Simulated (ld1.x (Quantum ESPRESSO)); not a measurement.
# revPBE ultrasoft dataset for gold, fully relativistic all-electron reference.

ld1.x (Quantum ESPRESSO) 7.5 was run on this input:

```
&input
   title='Au', zed=79., rel=2, dft='REVPBE', iswitch=3,
   config='[Xe] 4f14 5d10 6s0.75 6p0.25', rel_dist='average',
   nld=7, rlderiv=2.65, eminld=-10.0, emaxld=5.0, deld=0.04
 /
 &inputp
   pseudotype=3, tm=.true., lloc=-2, rcloc=0.95,
   nlcc=.true., new_core_ps=.true., rcore=0.65,
   which_augfun='PSQ', rmatch_augfun_nc=.true.,
   file_pseudopw='Au.UPF', file_wfcaegen='ae.wfc', file_wfcncgen='nc.wfc', file_beta='beta', file_chi='chi', file_wfcusgen='us.wfc'
 /
8
5S  1  0   2.00   0.00  1.20  1.35  0.0
6S  2  0   0.75   0.00  1.20  1.35  0.0
5P  2  1   6.00   0.00  1.40  1.85  0.0
6P  3  1   0.25   0.00  1.40  1.85  0.0
5D  3  2  10.00   0.00  2.05  2.45  0.0
5D  3  2   0.00   0.25  2.05  2.45  0.0
4F  4  3  14.00   0.00  0.60  0.70  0.0
4F  4  3   0.00  -5.30  0.60  0.70  0.0
 &test
   configts(1)='4f14 5s2 5p6 5d10 6s0.75 6p0.25'
 /
```

Command:

```bash
ld1.x < Au.in > Au.out
```

Output (shortened: banner, matrices, multipoles, cross overlaps and the repeated all-electron block are left out):

```
[... start of the log left out ...]
     Wfc 5P LC norm =  0.99950122 SC norm =  0.00049877 missing  0.00000000

     Wfc 5P LC norm =  0.99958074 SC norm =  0.00041923 missing  0.00000003

     Wfc 6P LC norm =  0.99997770 SC norm =  0.00002210 missing  0.00000020

     Wfc 6P LC norm =  0.99998624 SC norm =  0.00001126 missing  0.00000249

     Wfc 5D LC norm =  0.99978075 SC norm =  0.00021921 missing  0.00000004

     Wfc 5D LC norm =  0.99979993 SC norm =  0.00019847 missing  0.00000160

     Wfc 4F LC norm =  0.99865909 SC norm =  0.00134091 missing  0.00000000

     Wfc 4F LC norm =  0.99868679 SC norm =  0.00131321 missing  0.00000000
      Wfc-us  5S rcutus= 1.357  Estimated cut-off energy=    29.43 Ry
      Wfc-us  6S rcutus= 1.357  Estimated cut-off energy=    57.20 Ry
      Wfc-us  5P rcutus= 1.832  Estimated cut-off energy=    26.34 Ry
      Wfc-us  5P rcutus= 1.832  Estimated cut-off energy=    25.81 Ry
      Wfc-us  6P rcutus= 1.832  Estimated cut-off energy=    49.05 Ry
      Wfc-us  6P rcutus= 1.832  Estimated cut-off energy=    47.77 Ry
      Wfc-us  5D rcutus= 2.473  Estimated cut-off energy=    19.51 Ry
      Wfc-us  5D rcutus= 2.473  Estimated cut-off energy=    19.39 Ry
      Wfc-us  5D rcutus= 2.473  Estimated cut-off energy=    33.25 Ry
      Wfc-us  5D rcutus= 2.473  Estimated cut-off energy=    31.87 Ry
      Wfc-us  4F rcutus= 0.709  Estimated cut-off energy=   317.76 Ry
      Wfc-us  4F rcutus= 0.709  Estimated cut-off energy=   317.41 Ry
      Wfc-us  4F rcutus= 0.709  Estimated cut-off energy=   324.09 Ry
      l=   3 integral=    0.000007296 r(ikk)     1.018216072

 %%%%%%%%%%%%%%%%%%%%%%%%%%%%%%%%%%%%%%%%%%%%%%%%%%%%%%%%%%%%%%%%%%%%%%%%%%%%%%
     Error in routine compute_chi (1):
     chi too large beyond r_c
 %%%%%%%%%%%%%%%%%%%%%%%%%%%%%%%%%%%%%%%%%%%%%%%%%%%%%%%%%%%%%%%%%%%%%%%%%%%%%%

     stopping ...
```

The run stopped because the function χ = (ε − T − V_loc)φ does not vanish beyond the cutoff radius.

The run took about 0.23 s on one core of a shared server CPU.
